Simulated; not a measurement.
`[BH2][GeH2][CH]=O` + `NC(=O)S` → `BNC(=O)S` + `O=[CH][GeH3]`  (cleavage of the B–Ge bond)

Gas-phase electronic energies from the program, PBE0-D4/def2-TZVP geometries. CCSD(T)/CBS is the MP2 limit (def2-TZVPP, def2-QZVPP) plus CCSD(T) − MP2 in def2-TZVPP, frozen cores. DFT in def2-TZVPP. For Ge outer-core shells are correlated without core-valence functions, which leaves a few kJ/mol of doubt a bond. Scalar relativity is left out up to krypton. Each species was taken in one conformer, which may not be the lowest.

`[BH2][GeH2][CH]=O`:

Z-matrix (Å, degrees):
```
Ge
C 1 2.023
B 1 2.051 2 106.4
H 1 1.534 2 107.1 3 -125.1
H 1 1.542 2 104.9 3 118.1
O 2 1.196 1 123.3 3 101.1
H 2 1.116 1 116.4 3 -78.5
H 3 1.193 1 121.6 2 -110.2
H 3 1.194 1 119.4 2 66.9
```

`NC(=O)S`:

Cartesian coordinates in Å:
```
N -0.323 -0.242 0.814
C 0.251 -0.513 -0.385
O 0.533 -1.617 -0.767
S 0.628 0.893 -1.432
H -0.752 0.644 1.003
H -0.636 -1.040 1.343
H 0.299 1.875 -0.576
```

`BNC(=O)S`:

Z-matrix (Å, degrees):
```
B
N 1 1.411
H 1 1.193 2 116.8
H 1 1.187 2 119.5 3 -180.0
C 2 1.392 1 125.6 3 180.0
H 2 1.010 1 119.8 3 0.1
S 5 1.790 2 111.3 1 -179.6
O 5 1.194 2 125.0 1 0.4
H 7 1.340 5 93.2 2 -179.9
```

`O=[CH][GeH3]`:

```xyz
7

O    -1.426   -0.252    1.526
C    -0.320   -0.383    1.082
Ge    0.208    0.266   -0.742
H     0.469   -0.886    1.691
H     0.713   -0.935   -1.559
H    -1.005    0.918   -1.412
H     1.361    1.272   -0.586
```

| level | ΔE (kJ/mol) |
| --- | --- |
| BHLYP-D4 | -139.9 |
| r2SCAN | -131.8 |

**Question.** What does CCSD(T)/CBS give? (Best estimate.)

**Answer.** The calculation gave: -134.4 kJ/mol. The listed levels differ from it by -5.5, 2.6 kJ/mol.

**Question.** What do rigid-rotor, harmonic-oscillator terms from PBE0-D4/def2-TZVP frequencies (298.15 K, 1 bar) make of the CCSD(T)/CBS value? (An estimate is asked.)

**Answer.** The program gave: ΔZPE = +0.2 kJ/mol, ΔH = -136.6 kJ/mol, ΔS = -21 J/(mol·K), ΔG = -130.2 kJ/mol. Modes under 50 cm⁻¹ make the entropy rough.

Largest T1 diagnostic among the species: 0.016.

At CCSD(T), def2-SVP lies −28.1 kJ/mol from the extrapolated value and def2-TZVPP −4.2 kJ/mol. From BLYP to BHLYP (50 % exact exchange), in def2-TZVPP and without D4, ΔE moves by −8.1 kJ/mol.

CCSD(T)/CBS has its own doubt, a few kJ/mol and more with outer-core shells, so smaller differences from it don't rank the levels.

Wall-clock times of runs on species here (7 to 9 atoms): PBE0-D4/def2-TZVPP single point (4 runs), 2.1 to 3.6 s each; BHLYP-D4/def2-TZVPP single point (4 runs), 1.9 to 3.9 s each; CCSD(T)/def2-SVP single point (4 runs), 1.6 to 8 s each; PBE0-D4/def2-TZVP relaxation (4 runs), 20 to 97 s each; CCSD(T)/def2-TZVPP single point (4 runs), 33 s to 2.4 min each; PBE0-D4/def2-TZVP vibrational analysis (4 runs), 62 s to 2.4 min each. They ran on 2 to 4 threads of various Arm Neoverse and Intel Xeon processors (where recorded). Some hosts were shared, so the times are rough. The program was a development build.
